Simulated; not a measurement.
Consider the substitution at a C–N bond: `CC[NH][GeH3]` + `[NH2][GaH2]` → `CC[NH][GaH2]` + `[NH2][GeH3]`.

Program: an electronic-structure code. Geometries: PBE0-D4/def2-TZVP. ΔE: electronic, gas phase. CCSD(T)/CBS is the MP2 limit (def2-TZVPP, def2-QZVPP) plus CCSD(T) − MP2 in def2-TZVPP, frozen cores. Functionals use def2-TZVPP. For Ga, Ge outer-core shells are correlated without core-valence functions, which leaves a few kJ/mol of doubt a bond. Scalar relativity is left out up to krypton. One conformer a species, not always the lowest.

```tsv
level	ΔE (kJ/mol)
revPBE-D4	-3.3
r2SCAN-D4	-1.5
r2SCANh-D4	-1.1
ωB97M-V	0.2
PBE-QIDH	-0.6
LC-ωPBE	0.5
MP2/def2-TZVPP	-0.9
CCSD(T)/def2-TZVPP	-1.5
```

Q: What does CCSD(T)/CBS give? (An estimate is asked.)

A: the program gave: 0.0 kJ/mol. The listed levels differ from it by -3.3, -1.5, -1.1, 0.2, -0.6, 0.5, -0.9, -1.5 kJ/mol.

Largest T1 diagnostic among the species: 0.014.

Leaving LDA and LC-ωPBE aside and taking each functional with its dispersion term where it has one, the values, not all of them listed here, spread over 3.7 kJ/mol, from BLYP-D4 to ωB97X-V.

CCSD(T)/CBS has its own doubt, a few kJ/mol and more with outer-core shells, so smaller differences from it don't rank the levels.

Wall-clock times of runs on species here: PBE0-D4/def2-TZVP vibrational analysis (4 runs), 11 s to 5.7 min each. They ran on 2 to 4 threads of various AMD EPYC and Intel Xeon processors (where recorded), plus one NVIDIA H100 GPU for one of the runs. Some shared hosts and GPUs; development build.
